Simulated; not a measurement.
Cartesian coordinates in Å:
```
C -0.320 -0.395 -2.055
C -0.180 -0.087 -0.771
C -0.959 0.970 -0.064
O 0.731 -0.766 -0.018
Si 1.138 -0.622 1.573
H -1.038 0.134 -2.665
H 0.278 -1.175 -2.507
H -1.658 1.453 -0.744
H -1.527 0.545 0.770
H -0.294 1.736 0.348
H 1.658 0.736 1.882
H 2.194 -1.633 1.792
H -0.024 -0.895 2.460
```

The species carries charge 0 and has multiplicity 1.

(1) List the ωB97M-V/def2-TZVPP orbital energies in eV. (Best estimate.)

## Answers

(1) The program gave: Occupied: -1807.58, -526.55, -283.30, -281.63, -280.79, -148.58, -102.72, -102.68, -102.67, -31.96, -24.68, -22.40, -19.55, -16.99, -16.00, -15.51, -15.29, -13.75, -13.45, -13.01, -12.66, -11.88, -11.36, -8.90. Lowest empty: 1.89, 2.69, 2.91, 3.28, 3.38, 3.83, 4.24, 4.61.

Wall time of a run on this molecule: wB97M-V/def2-TZVPP single point, 11 s. It ran on 4 threads of Intel Xeon Platinum 8488C. Shared host; development build.
